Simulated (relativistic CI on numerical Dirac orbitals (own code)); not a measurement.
**Energy levels of At¹⁸⁺**

Method of calculation: Dirac-Coulomb-Breit CI, orbitals from a KLI potential per configuration, model QED (radiative potential, 1s self-energy scaled to tabulated hydrogen-like ionisation energies), unscaled Slater integrals (own radial code, finite nucleus).

CI space (outside the closed core [Kr] 4d10): 4f14 5s2 5p5, 4f14 5s 5p6, 4f14 5s2 5p4 5d, 4f14 5s 5p5 5d, 4f13 5s2 5p6, 4f14 5s2 5p4 5f, 4f14 5s 5p5 5f, 4f14 5s2 5p4 5g, 4f14 5s2 5p4 6s, 4f14 5p6 5d, 4f14 5s 5p4 5d2, 4f13 5s2 5p5 5d, 4f14 5s 5p5 5g, 4f14 5s2 5p4 6p, 4f14 5s2 5p3 5d 5f, 4f14 5p6 6s, 4f14 5s2 5p4 6d, 4f14 5s 5p5 6s, 4f14 5p6 5f, 4f14 5s 5p4 5d 6s, 4f14 5s2 5p3 5f 6s, 4f14 5s 5p5 6p, 4f14 5s2 5p3 5d2, 4f14 5s2 5p2 5d3, 4f14 5s 5p3 5d3, 4f14 5s2 5p2 5d2 5f, 4f14 5s 5p3 5d2 5f, 4f14 5p5 5d2, 4f14 5p4 5d3, 4f13 5p6 5d2, 4f14 5p4 5d2 5f, 4f14 5s2 5p3 5d 6s, 4f14 5s2 5p2 5d2 6s, 4f14 5s 5p3 5d2 6s, 4f14 5s2 5p2 5d 5f 6s, 4f14 5s 5p3 5d 5f 6s, 4f14 5s2 5p3 6s2, 4f14 5s2 5p2 5d 6s2, 4f14 5s 5p3 5d 6s2, 4f14 5s2 5p2 5f 6s2, 4f14 5s 5p3 5f 6s2. Double excitations out of closed p, d and f shells are left out; levels of such configurations are missing from the list, as are those of other unlisted configurations, and high levels can miss mixing partners. These lack a partner that the ground configuration has and come out too high: 4f14 5s2 5p4 5g, 4f13 5s2 5p5 5d, 4f14 5s 5p5 5g, 4f14 5s2 5p4 6p, 4f14 5s2 5p4 6d.

The lowest level is 4f14 5s2 5p5 2P°_3/2, with 99 % of that term; Hund's rules for 4f14 5s2 5p5 give 2P° with J = 3/2, in agreement.

```
No.  Configuration  Term    J  E (cm⁻¹)    %      jj configuration (%)
  1   4f14 5s2 5p5   2P°  3/2         0   99              5p3/2^3 (99)
  2   4f14 5s2 5p5   2P°  1/2    291329   98        5p1/2 5p3/2^4 (98)
  3     5p4(3P) 5d    4D  3/2    611353   38        5p3/2^2 5d3/2 (98)
  4     5p4(3P) 5d    4P  1/2    616489   43        5p3/2^2 5d3/2 (89)
  5     5p4(3P) 5d    4D  5/2    618450   47        5p3/2^2 5d3/2 (88)
  6     5p4(3P) 5d    4F  7/2    631067   34        5p3/2^2 5d3/2 (92)
  7     5p4(3P) 5d    2P  1/2    655990   45        5p3/2^2 5d5/2 (72)
  8     5p4(1S) 5d    2D  3/2    664405   59        5p3/2^2 5d3/2 (91)
  9     5p4(3P) 5d    2F  7/2    664820   50        5p3/2^2 5d5/2 (92)
 10     5p4(3P) 5d    4F  9/2    669369   70        5p3/2^2 5d5/2 (99)
 11     5p4(1S) 5d    2D  5/2    722185   51        5p3/2^2 5d5/2 (98)
 12     5p4(1D) 5d    2D  3/2    739231   36        5p3/2^2 5d5/2 (85)
 13     5p4(3P) 5d    2D  5/2    751816   38        5p3/2^2 5d5/2 (80)
 14    4f14 5s 5p6    2S  1/2    762185   52                   5s (52)
 15     5p4(3P) 5d    4D  1/2    881613   78  5p1/2 5p3/2^3 5d3/2 (95)
 16     5p4(3P) 5d    4D  3/2    900537   35  5p1/2 5p3/2^3 5d3/2 (91)
 17     5p4(3P) 5d    4F  5/2    920027   44  5p1/2 5p3/2^3 5d3/2 (96)
 18     5p4(1D) 5d    2G  7/2    924786   59  5p1/2 5p3/2^3 5d3/2 (98)
 19     5p4(3P) 5d    4D  7/2    945141   40  5p1/2 5p3/2^3 5d5/2 (98)
 20     5p4(1D) 5d    2P  3/2    960396   50  5p1/2 5p3/2^3 5d5/2 (97)
 21     5p4(3P) 5d    2F  5/2    969049   49  5p1/2 5p3/2^3 5d5/2 (97)
 22     5p4(1D) 5d    2G  9/2    970913   69  5p1/2 5p3/2^3 5d5/2 (98)
 23     5p4(1D) 5d    2D  5/2    981764   56  5p1/2 5p3/2^3 5d5/2 (91)
 24     5p4(1D) 5d    2P  3/2    992562   58  5p1/2 5p3/2^3 5d3/2 (81)
 25     5p4(1D) 5d    2S  1/2    993296   45  5p1/2 5p3/2^3 5d3/2 (79)
 26     5p4(3P) 5d    2D  5/2    996977   59  5p1/2 5p3/2^3 5d3/2 (85)
 27     5p4(1D) 5d    2F  7/2    999772   77  5p1/2 5p3/2^3 5d5/2 (97)
 28   4f13 5s2 5p6   2F°  7/2   1018591  100             4f7/2^7 (100)
 29     5p4(3P) 5d    2D  3/2   1058429   70  5p1/2 5p3/2^3 5d5/2 (75)
 30   4f13 5s2 5p6   2F°  5/2   1070285  100     4f5/2^5 4f7/2^8 (100)
```

Energies count from the lowest computed level; ° marks odd parity. Percentages are summed over parent terms; the parents shown are those of the largest component, closed shells are left out there. Filled j subshells are mostly left out of the jj labels.

The mean weight of the leading LS term, summed over parents, in these 30 levels is 58 %, and that of the leading jj configuration (from the same eigenvectors) 90 %, so jj coupling describes them better and the LS labels are nominal.

At this charge energies of transitions that change n are usually good to better than 1 %, and those within a shell (Δn = 0) to a few per cent.

LS names give the leading component of a level, which can be under half, so a name can repeat, a term be missing and a line seem to break the LS rules.

Cost: the run behind this took 13 s of wall time on one thread of AMD EPYC 9R45 (Zen 5). The host was shared with other jobs.
